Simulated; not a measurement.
Consider the formal exchange of groups at the Se–Si bond: `O[SiH2][SiH2][SeH]` + `O=CO` → `O=C(O)[SeH]` + `O[SiH2][SiH3]`.

Computed with an electronic-structure code on PBE0-D4/def2-TZVP structures; ΔE is electronic, products minus reactants. CCSD(T)/CBS adds triple-zeta CCSD(T) − MP2 to the extrapolated MP2 energy (def2 sets, frozen cores). This one scheme is used for every species. Functionals use def2-TZVPP. B3LYP here is the variant with VWN-RPA as its local correlation; programs differ in this. For Se outer-core shells are correlated without core-valence functions, which leaves a few kJ/mol of doubt a bond. Scalar relativity is left out up to krypton. One conformer a species, not always the lowest.

Task: Is it downhill or uphill in electronic energy at CCSD(T)/CBS, and by how much? (Best estimate.)

Result: Computed: Uphill: ΔE = +94.9 kJ/mol.

Task: What do these levels give: ωB97X-V, ωB97M-V, B2PLYP, PBE0, B3LYP, HF/def2-TZVPP, MP2/def2-TZVPP, CCSD(T)/def2-TZVPP, HF/def2-QZVPP, MP2/def2-QZVPP, SCS-MP2/def2-QZVPP, CCSD/CBS(def2)? (Best estimate.)

Result: The calculation gave: ωB97X-V 88.0, ωB97M-V 91.0, B2PLYP 85.6, PBE0 88.6, B3LYP 81.3, HF/def2-TZVPP 94.6, MP2/def2-TZVPP 91.6, CCSD(T)/def2-TZVPP 88.7, HF/def2-QZVPP 94.1, MP2/def2-QZVPP 94.9, SCS-MP2/def2-QZVPP 92.0, CCSD/CBS(def2) 96.6 kJ/mol.

Largest T1 diagnostic among the species: 0.016.

From PBE to PBE0 (25 % exact exchange), in def2-TZVPP and without D4, ΔE moves by +7.3 kJ/mol. In def2-TZVPP, CCSD(T) changes the Hartree–Fock value by −5.9 kJ/mol (the triples alone add −1.7 kJ/mol) and MP2 changes it by −3.1 kJ/mol.

Wall-clock times of runs on species here (5 to 10 atoms): PBE0-D4/def2-TZVPP single point (4 runs), 1.6 to 2.8 s each on 2 to 4 threads; wB97M-V/def2-TZVPP single point (4 runs), 4.5 to 9 s each on 2 to 4 threads; PBE0-D4/def2-TZVP relaxation (4 runs), 11 to 23 s each on 2 to 4 threads; CCSD(T)/def2-QZVPP single point, 8 min on 2 threads. They ran on various AMD EPYC and Intel Xeon processors. The hosts were shared, so the times are rough. The program was a development build.
